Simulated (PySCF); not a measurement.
NMR parameters of Ti(C5H4Me)F3

Ti(C5H4Me)F3, C6H7F3Ti, point group C1.

Geometry (Å), atoms numbered from 1 in this order:
```xyz
17

Ti   -0.353   -0.297   -1.429
C     0.397    0.429    0.680
C     1.346    1.580    0.741
C    -1.021    0.500    0.685
C    -1.539   -0.808    0.549
C    -0.444   -1.704    0.473
C     0.744   -0.944    0.558
H     2.255    1.373    0.158
H     1.651    1.779    1.781
H     0.886    2.496    0.345
H    -1.604    1.420    0.707
H    -2.591   -1.079    0.460
H    -0.509   -2.778    0.308
H     1.758   -1.330    0.464
F     1.260   -0.321   -2.120
F    -1.024    1.217   -2.006
F    -1.242   -1.534   -2.295
```

GIAO calculations in PySCF 2.14 on the PBE0-D3(BJ)/def2-SVP structure: isolated species, non-relativistic, equivalent atoms averaged; basis pcSseg-1 (pcSseg-2 on Ti).

Task: Give the isotropic shieldings (ppm) with B3LYP, PBE, PBE0.

Result: 
| atoms | environment | B3LYP | PBE | PBE0 |
| --- | --- | --- | --- | --- |
| Ti1 | Ti bonded to 5 C, 3 F | 112 | 32 | 171 |
| F15/F16/F17 | fluorine bonded to Ti | -82.1 | -110.6 | -69.3 |
| C2 | carbon bonded to 3 C, Ti | 44.4 | 48.3 | 51.8 |
| C4/C7 | carbon bonded to 2 C, Ti, H | 52.0 | 56.2 | 58.4 |
| C5/C6 | carbon bonded to 2 C, Ti, H | 56.4 | 60.1 | 62.8 |
| C3 | carbon bonded to C, 3 H | 162.6 | 162.7 | 168.0 |
| H11/H14 | hydrogen on a carbon bonded to 2 C, Ti | 25.05 | 24.92 | 24.82 |
| H12/H13 | hydrogen on a carbon bonded to 2 C, Ti | 25.07 | 24.90 | 24.84 |
| H8/H9/H10 | hydrogen on a carbon bonded to C | 29.01 | 28.83 | 28.88 |
| HOMO–LUMO gap (eV) | – | 5.20 | 3.61 | 5.73 |

Task: And the chemical shifts, against references computed in the same way?

Result: 
```
      atoms  nucleus, reference  B3LYP    PBE   PBE0
        Ti1         ⁴⁹Ti, TiCl4  -1114  -1019  -1111
F15/F16/F17          ¹⁹F, CFCl3  254.0  255.4  246.6
         C2            ¹³C, TMS  134.8  131.7  132.6
      C4/C7            ¹³C, TMS  127.3  123.8  126.0
      C5/C6            ¹³C, TMS  122.9  119.9  121.6
         C3            ¹³C, TMS   16.7   17.3   16.4
    H11/H14             ¹H, TMS   6.33   6.27   6.45
    H12/H13             ¹H, TMS   6.31   6.30   6.43
  H8/H9/H10             ¹H, TMS   2.38   2.36   2.39
```

Task: Which part of the shielding of Ti1 depends on the functional?

Result: Diamagnetic: B3LYP 1607, PBE 1609, PBE0 1607 ppm; paramagnetic: B3LYP -1495, PBE -1577, PBE0 -1436 ppm. The diamagnetic part, set mainly by inner electrons, hardly moves; the paramagnetic part goes with low-lying magnetically allowed excitations and carries the spread.

Task: What couplings does PBE/pcJ-1 (pcSseg-1 on Ti) (spin–dipole term only in couplings to heteroatoms) give?

Result: ¹J(C5,H12) = 170.0, ¹J(C4,H11) = 169.0, ¹J(C3,H8) = 123.6, ²J(F15,F16) = 148.3, ²J(H8,H9) = -14.2, ²J(C5,H11) = 6.5, ²J(C4,H12) = 6.5, ²J(C2,H11) = 5.8, ²J(C5,H13) = 5.6, ²J(C2,H8) = -4.6, ³J(C5,H14) = 8.7, ³J(C2,H12) = 8.2, ³J(C4,H13) = 7.5, ³J(C4,H14) = 7.4 Hz (averaged over equivalent pairs; isotopes ¹³C, ¹H, ¹⁹F).

Unscaled 19F shifts against computed CFCl3 carry errors that often reach 10 to 50 ppm.

Wall times with 17 atoms in the input: B3LYP/pcSseg-1 Ti:pcSseg-2 NMR shielding, 30 s; PBE0/pcSseg-1 Ti:pcSseg-2 NMR shielding, 45 s; PBE/pcSseg-1 Ti:pcSseg-2 NMR shielding, 45 s; PBE/pcJ-1 Ti:pcSseg-1 indirect spin-spin coupling, 57 s. They ran on 2 threads of AMD EPYC 7R43. Each time covers all that its run computed. The hosts were shared with other jobs.
